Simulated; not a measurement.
Input:

Input:
```yaml
crystal:
  periodic: [false, false, false]
  atoms:
    - {symbol: C, position_ang: [-0.80042926, -0.57525835, -0.26166469]}
    - {symbol: C, position_ang: [0.51326869, -0.37783938, -0.03810045]}
    - {symbol: O, position_ang: [0.02321352, 0.80488291, 0.22491673]}
    - {symbol: H, position_ang: [1.53725527, -0.72047688, -0.00074301]}
basis:
  gaussian:
    orbitals: def2-TZVPD
hamiltonian:
  xc: {name: SVWN5}
magnetization: {spin_polarized: true, initial_magnetization: 1}
output: {forces: true}
```

Q: Predict the final energy.

A: -150.65802 Eh (SVWN5/def2-TZVPD). The basis has 123 functions.

It need not be the lowest isomer of its formula.
